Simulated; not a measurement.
Input file for the program: R-B3LYP/def2-TZVPP on BH5O (SMILES B.O), atoms moved off the minimum.

Input:
```yaml
crystal:
  periodic: [false, false, false]
  atoms:
    - {symbol: B, position_ang: [0.88068470, -0.06205400, 0.24864793]}
    - {symbol: H, position_ang: [1.39290970, -1.02530511, 0.39785999]}
    - {symbol: H, position_ang: [1.50263305, 0.85022979, -0.30676932]}
    - {symbol: H, position_ang: [0.66267849, 0.55470985, 1.41682463]}
    - {symbol: O, position_ang: [-0.76305994, -0.27300992, -0.31428162]}
    - {symbol: H, position_ang: [-0.82084004, -0.62495193, -1.09294964]}
    - {symbol: H, position_ang: [-1.09547149, 0.61318489, -0.16608970]}
basis:
  gaussian:
    orbitals: def2-TZVPP
hamiltonian:
  xc: {name: B3LYP}
scf: {lower_state_search: off}
output: {forces: true}
```

The log:

```
WARN dft: RAYON_NUM_THREADS=1 ignored (pool sized by the plan → 1); use --threads N
Functional definition: B3LYP
these checks for a lower state are left out or cut short: stability, starts, cluster_reference, orbital_swaps, neighbouring_geometries, increment
integrals: 0.03 GiB planned
615 factors; their error is unknown
mean field: 0.35 GiB planned
mean field evaluation 1: about -2800.1538 eV, gradient 5.0e1 eV
mean field evaluation 2: about -2797.5855 eV, gradient 6.5e1 eV
mean field evaluation 4: about -2804.7868 eV, gradient 1.8e0 eV
mean field evaluation 8: about -2804.7966 eV, gradient 2.3e-2 eV
mean field evaluation 16: about -2804.7966 eV, gradient 6.4e-6 eV
mean field -2804.79661466 eV, -103.0743744292 hartree, gradient 6.4e-6 eV, S^2 0.000000; 0 other end points of the search recorded, 0 dependent functions left out
the calculation of the forces begins
reference -2804.79683498 eV, -103.0743825260 hartree; 9, 9 occupied and 123, 123 virtual orbitals, 615 factors
Total energy: -2804.79683498 eV, -103.0743825260 hartree
Atom 0 at     0.880685    -0.062054     0.248648 Å, force    -0.559741     4.390872     2.379048 eV/Å
Atom 1 at     1.392910    -1.025305     0.397860 Å, force     0.740437    -2.613573    -0.125244 eV/Å
Atom 2 at     1.502633     0.850230    -0.306769 Å, force    -0.796873    -0.809462    -0.724466 eV/Å
Atom 3 at     0.662678     0.554710     1.416825 Å, force    -0.210811    -1.201067    -1.540087 eV/Å
Atom 4 at    -0.763060    -0.273010    -0.314282 Å, force     2.105740     2.811909     8.061334 eV/Å
Atom 5 at    -0.820840    -0.624952    -1.092950 Å, force    -0.850230    -2.616866    -7.426798 eV/Å
Atom 6 at    -1.095471     0.613185    -0.166090 Å, force    -0.428521     0.038188    -0.623787 eV/Å
Dipole moment:    -0.759584     0.011235    -0.549268 e Å
Checks for a lower state left out: stability, starts, cluster_reference, orbital_swaps, neighbouring_geometries, increment
```

The calculation finished and met its thresholds.

Cost: roughly 1.5 core-seconds.
